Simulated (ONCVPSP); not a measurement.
Before and after: ONCV potential for berkelium (Bk)

| Property | Result |
| --- | --- |
| Element | Bk |
| Generator | ONCVPSP 4.0.1 |
| Type | optimised norm-conserving Vanderbilt (ONCV) |
| Functional | PBE |
| Relativity | scalar-relativistic |
| Frozen core | [Xe] 4f14 5d10 |
| Valence charge | 19 |
| Reference configuration | 5f8 6s2 6p6 6d1 7s2 |
| Partial waves | 6s+7s: rc 2.20 bohr, ncon 3, nbas 6, qcut 5.6 1/bohr, 2 projectors; 6p: rc 2.60 bohr, ncon 3, nbas 6, qcut 4.2 1/bohr, 2 projectors, debl 0.7 Ha; 6d: rc 3.55 bohr, ncon 4, nbas 8, qcut 3.5 1/bohr, 3 projectors, debl 2.4 Ha; 5f: rc 1.20 bohr, ncon 4, nbas 9, qcut 12.2 1/bohr, local |
| Local potential | the f channel |
| Core correction | Teter function, fcfact 4.5, rcfact 1.65 |

In the p channel the program set the typed energies aside and used -0.975, 0.250 Ha.

Change: core correction Teter function, fcfact 4.5, rcfact 1.96.

Cutoffs: the cutoffs (Ha) at which the residual kinetic energy of the hardest occupied pseudo-wave falls to 1 and 0.1 mHa per electron; they do not see the model core or the augmentation charge, which bear on the density cutoff. Errors are all-electron minus pseudo energies relative to the spin-unpolarised reference configuration.

Question: Predict the effect on cutoff, ghosts and configuration errors.

Answer: The potential gets neither clearly harder nor softer (64 Ha and 72 Ha → 64 Ha and 72 Ha); both files keep a bound ghost (p, s); of the 4 tests that both files solve, the error grows in 3 and shrinks in 0 by more than 15 % and 0.3 meV (median size 101.9 → 121.5 meV). A model core, the more so a compact one, raises the density cutoff, which this test does not measure.

```csv
quantity,base,changed
"cutoff, loose",64 Ha,64 Ha
"cutoff, tight",72 Ha,72 Ha
bound ghosts,"s, p","s, p"
GHOST(+) flags under 300 eV,d at 166.7 eV,d at 166.7 eV
"error for 5f9 6s2 6p6 6d0 7s2, meV [ΔE -4.22 eV]",-101,-109
"error for 5f9 6s2 6p6 6d0 7s1, meV [ΔE 2.31 eV]",-103,-134
"error for 5f9 6s2 6p6 6d0 7s0, meV [ΔE 14.49 eV]",-109,-233
"error for 5f9 6s2 6p6 6d1 7s1, meV [ΔE -1.17 eV]",-58,-74
s: phases at 2.24 bohr within 0.05 rad from the reference energy up to (Ha; the scan ends near 5),4.2,4.2
p: phases at 2.65 bohr within 0.05 rad from the reference energy up to (Ha; the scan ends near 5),3.8,3.8
d: phases at 3.61 bohr within 0.05 rad from the reference energy up to (Ha; the scan ends near 5),0.7,0.7
f: phases at 1.22 bohr within 0.05 rad from the reference energy up to (Ha; the scan ends near 5),to the end of the scan,to the end of the scan
"rms error of d²Exc/dni dnj with the model core, mHa",2.43,4.07
```

 A true bound ghost makes a file unfit for plane-wave use even where its test errors are small: the radial tests pick states by their node count and pass the ghost by.

Run times: of two timed runs behind this, the shorter took 8.4 s of wall time and the longer 8.5 s, on one thread (processor not recorded).
